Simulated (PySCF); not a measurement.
The same groups moved round the core (quinoline boryl). Gas-phase values, no solvent. One relaxed conformer stands for each flexible species; it need not be the lowest. Strings in code marks are SMILES. All members: neutral, multiplicity 1. Level: B3LYP-D3(BJ)/def2-TZVP // B3LYP-D3(BJ)/def2-SVP (PySCF). B3LYP has the VWN-RPA correlation part, as in Gaussian. Delta-SCF ions had no search for a lower state.  The removal energy is E(N − 1 electrons) − E(N electrons) at the parent's geometry; ε(HOMO) is measured against the vacuum level.

```csv
species,−ε(HOMO) (eV),vertical ionisation energy (Delta-SCF) (eV)
`Bc1ccnc2ccccc12` (H–B–C–C torsion 0°),6.78,8.58
`Bc1ccc2cccnc2c1` (H–B–C–C torsion 180°),6.85,8.63
`Bc1ccc2ncccc2c1` (H–B–C–C torsion 180°),6.86,8.64
`Bc1cnc2ccccc2c1` (H–B–C–C torsion 0°),6.87,8.66
`Bc1cccc2cccnc12` (H–B–C–C torsion 0°),6.91,withheld
`Bc1cccc2ncccc12` (H–B–C–C torsion 0°),6.94,8.72
```

**Question.** Fit vertical ionisation energy (Delta-SCF) = a + b·x to the 5 complete rows by least squares, with x = −ε(HOMO) in eV. Give a, b and the rms residual, and predict the withheld value.

**Answer.** Means of the 5 rows: x̄ = 6.86, ȳ = 8.646 eV. Σ(x − x̄)² = 0.013 and Σ(x − x̄)(y − ȳ) = 0.0115, so b = 0.885 and a = ȳ − b·x̄ = 2.575 eV. The rms residual is 0.005 eV. At x = 6.91 the line gives 8.69 eV. The run for `Bc1cccc2cccnc12` (H–B–C–C torsion 0°) gave 8.68 eV, so the line is off by 0.01 eV, within twice the rms residual.

Codes: PySCF.
